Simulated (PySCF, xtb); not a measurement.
silylmethoxysilane (CH8OSi2), SMILES [SiH3]CO[SiH3]. The values are those of a single conformer.

Harmonic wavenumbers (cm⁻¹) from GFN2-xTB (xtb) at its own minimum, in rising order: 43, 109, 128, 212, 267, 500, 538, 601, 630, 708, 744, 752, 773, 780, 785, 801, 818, 848, 1145, 1221, 1283, 1476, 2197, 2233, 2266, 2277, 2294, 2349, 2894, 2921.

Problem. What does B3LYP-D3(BJ)/def2-SVP run with PySCF give at its own minimum? (An estimate is asked for; the answer gives what the named calculation found.)

Solution. 38, 90, 142, 223, 232, 494, 562, 713, 734, 738, 779, 865, 921, 939, 948, 956, 963, 997, 1131, 1265, 1295, 1461, 2200, 2207, 2213, 2230, 2238, 2264, 2984, 3054. Paired by order, the mean absolute difference is 67 cm⁻¹ and the zero-point energies are 49.5 and 51.3 kcal/mol.
